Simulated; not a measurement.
The gradient vanishes at this geometry of [stibine]+.

```xyz
4

Sb     0.0502    -0.0114     0.3785
H     -1.0234    -1.2039    -0.0289
H     -0.5471     1.4826    -0.0111
H      1.5202    -0.2673    -0.3386
```
Charge +1, spin multiplicity 2.

Problem. Minimum or saddle, according to frozen-core MP2/def2-TZVP with def2 ECPs, unrestricted?

Solution. Minimum. Harmonic wavenumbers (cm⁻¹): 655, 780, 780, 2158, 2210, 2210. At this point <S²> of the reference = 0.75. Spin–orbit coupling is left out, which matters for heavy atoms.
